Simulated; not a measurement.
Reactions of CH6AlBOS (`B[O][AlH][CH2]S`).

Gas-phase electronic energies from the program, PBE0-D4/def2-TZVP geometries. CCSD(T)/CBS adds triple-zeta CCSD(T) − MP2 to the extrapolated MP2 energy (def2 sets, frozen cores). This one scheme is used for every species. DFT in def2-TZVPP. For Se outer-core shells are correlated without core-valence functions, which leaves a few kJ/mol of doubt a bond. Scalar relativity is left out up to krypton. One conformer a species, not always the lowest.

| reaction | B2PLYP (kJ/mol) | PBE-D4 (kJ/mol) |
| --- | --- | --- |
| `B[O][AlH][CH2]S` + H₂O → `B[O][AlH][OH]` + CH₃SH | -150 | -132 |
| `B[O][AlH][CH2]S` + H₂Se → `B[SeH]` + `[OH][AlH][CH2]S` | 51 | 39 |
| `B[O][AlH][CH2]S` + `CCO` → `BCCO` + `[OH][AlH][CH2]S` | 146 | 136 |
| `B[O][AlH][CH2]S` + `C=C(N)O` → `BOC(=C)N` + `[OH][AlH][CH2]S` | 16 | 11 |
| `B[O][AlH][CH2]S` + `CO[SiH2][AlH2]` → `BCO[SiH2][AlH2]` + `[OH][AlH][CH2]S` | 152 | 137 |
| `B[O][AlH][CH2]S` + H₂ → BH₃ + `[OH][AlH][CH2]S` | 128 | 132 |
| `B[O][AlH][CH2]S` + `CN[SiH2]N` → `BN(C)[SiH2]N` + `[OH][AlH][CH2]S` | 1 | -9 |

Task: Give the CCSD(T)/CBS values in the same order. (Best estimate.)

Result: Computed: -139, 44, 139, 13, 145, 126, -4 kJ/mol.

Largest T1 diagnostic: 0.014, for `BOC(=C)N`.

Wall times of runs on species here (2 to 14 atoms): PBE-D4/def2-TZVPP single point (17 runs), 0.1 to 4 s each; CCSD(T)/def2-TZVPP single point (17 runs), 0.1 s to 9.1 min each. They ran on 2 to 4 threads of various AMD EPYC, Arm Neoverse and Intel Xeon processors (where recorded). Some hosts were shared, so the times are rough. The program was a development build.
